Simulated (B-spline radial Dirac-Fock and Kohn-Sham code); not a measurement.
**Scattering functions of Pu¹⁶⁺**

System: Pu¹⁶⁺, configuration [Xe] 4f14 5d10.

Input file task.json (cfg lists n, l and occupation; rrms is the nuclear radius in fm):

```json
{"items": [{
  "Z": 94,
  "q": 16,
  "cfg": [[1, 0, 2], [2, 0, 2], [2, 1, 6], [3, 0, 2], [3, 1, 6], [3, 2, 10], [4, 0, 2], [4, 1, 6], [4, 2, 10], [4, 3, 14], [5, 0, 2], [5, 1, 6], [5, 2, 10]],
  "A": 244,
  "rrms": 5.8948,
  "do": ["scatter"],
  "s": [0.0, 0.05, 0.1, 0.15, 0.2, 0.25, 0.3, 0.35, 0.4, 0.45, 0.5, 0.6, 0.7, 0.8, 0.9, 1.0, 1.1, 1.2, 1.4, 1.6, 1.8, 2.0, 2.5, 3.0, 3.5, 4.0, 5.0, 6.0],
  "pz": [0, 0.1, 0.14, 0.19, 0.27, 0.37, 0.51, 0.71, 0.99, 1.4, 1.9, 2.6, 3.7, 5.1, 7.0, 9.7, 14.0, 19.0, 26.0, 36.0, 50.0],
  "hv_scatter": [1000, 2000, 10000, 17479.3, 20000, 30000, 200000, 1000000]
}]}
```

Launch: `python xray_run.py task.json out`

Model: relativistic Hartree-Fock (Dirac-Fock) wave functions, averaged over the configuration. Program: a radial atomic solver. f₀ is the Fourier transform of the spherical electron density, S the Waller-Hartree incoherent function, and s = sin θ/λ.

```
s (Å⁻¹)      f₀       S
      0  78.000   0.000
   0.05  77.707   0.245
    0.1  76.841   0.956
   0.15  75.442   2.068
    0.2  73.571   3.486
   0.25  71.309   5.107
    0.3  68.743   6.840
   0.35  65.969   8.611
    0.4  63.077  10.375
   0.45  60.150  12.110
    0.5  57.259  13.808
    0.6  51.796  17.114
    0.7  46.963  20.320
    0.8  42.827  23.407
    0.9  39.322  26.316
      1  36.318  28.993
    1.1  33.684  31.415
    1.2  31.314  33.592
    1.4  27.131  37.345
    1.6  23.562  40.560
    1.8  20.615  43.452
      2  18.297  46.115
    2.5  14.680  51.968
      3  12.606  56.656
    3.5  10.857  60.186
      4   9.201  62.825
      5   6.654  66.553
      6   5.299  69.136
```

f₀ starts at the number of electrons, 78, and has fallen to half at s ≈ 0.91 Å⁻¹. The sum of ⟨r²⟩ over the electrons is 15.97 bohr².

Values without a named source are computed, but for edge energies of neutral atoms, which are taken from tables.
